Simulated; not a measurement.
At, 85 electrons, occupied as [Hg] 6p5.

All-electron calculation, Dirac Kohn-Sham, PBE, spin-unpolarised, spherical densities, point nucleus; open shells fill j = l - 1/2 first. Program: a radial shooting solver on a logarithmic mesh with Libxc functionals.

Energy parts (hartree):
| part | energy |
|---|---|
| total | -22927.6745 |
| kinetic | 27082.0104 |
| electron-nucleus | -58354.1453 |
| Hartree | 8760.1805 |
| exchange-correlation | -415.7201 |

Orbitals (lengths in bohr, moments of r in powers of bohr; r(90%) holds 90 % of the orbital's charge):
| orbital | occ. | eigenvalue (hartree) | r(90%) | <1/r> | <r^4> | <r> |
|---|---|---|---|---|---|---|
| 1s1/2 | 2 | -3519.040 | 0.0281 | 107.4 | 2.949e-07 | 0.01528 |
| 2s1/2 | 2 | -637.3209 | 0.100 | 26.72 | 0.00004160 | 0.06355 |
| 2p1/2 | 2 | -612.7564 | 0.0872 | 26.64 | 0.00002434 | 0.05196 |
| 2p3/2 | 4 | -517.1800 | 0.0995 | 20.80 | 0.00004102 | 0.06126 |
| 3s1/2 | 2 | -155.4573 | 0.244 | 9.780 | 0.001493 | 0.1652 |
| 3p1/2 | 2 | -144.3616 | 0.235 | 9.682 | 0.001286 | 0.1559 |
| 3p3/2 | 4 | -122.8147 | 0.259 | 8.149 | 0.001886 | 0.1728 |
| 3d3/2 | 4 | -104.8118 | 0.233 | 8.051 | 0.001222 | 0.1498 |
| 3d5/2 | 6 | -100.2828 | 0.240 | 7.719 | 0.001368 | 0.1549 |
| 4s1/2 | 2 | -36.59813 | 0.520 | 4.167 | 0.03192 | 0.3630 |
| 4p1/2 | 2 | -31.73446 | 0.527 | 4.054 | 0.03331 | 0.3632 |
| 4p3/2 | 4 | -26.35379 | 0.576 | 3.526 | 0.04774 | 0.3983 |
| 4d3/2 | 4 | -18.48855 | 0.595 | 3.334 | 0.05337 | 0.4000 |
| 4d5/2 | 6 | -17.48561 | 0.611 | 3.218 | 0.05925 | 0.4110 |
| 4f5/2 | 6 | -7.23756 | 0.653 | 2.905 | 0.07889 | 0.4149 |
| 4f7/2 | 8 | -6.99895 | 0.662 | 2.861 | 0.08335 | 0.4208 |
| 5s1/2 | 2 | -6.81488 | 1.12 | 1.770 | 0.6928 | 0.7893 |
| 5p1/2 | 2 | -5.07957 | 1.20 | 1.651 | 0.8978 | 0.8349 |
| 5p3/2 | 4 | -3.98423 | 1.32 | 1.458 | 1.334 | 0.9207 |
| 5d3/2 | 4 | -1.52280 | 1.64 | 1.196 | 3.163 | 1.103 |
| 5d5/2 | 6 | -1.37914 | 1.70 | 1.152 | 3.645 | 1.140 |
| 6s1/2 | 2 | -0.70034 | 2.85 | 0.6634 | 28.64 | 1.961 |
| 6p1/2 | 2 | -0.31999 | 3.55 | 0.5414 | 70.10 | 2.382 |
| 6p3/2 | 3 | -0.21208 | 4.17 | 0.4605 | 133.7 | 2.770 |

The highest occupied level is 6p3/2 at -5.771 eV. The density falls to 0.001 e/bohr^3 at r = 4.65 bohr.

The run behind this took 0.21 s (wall time) on one thread (processor not recorded).
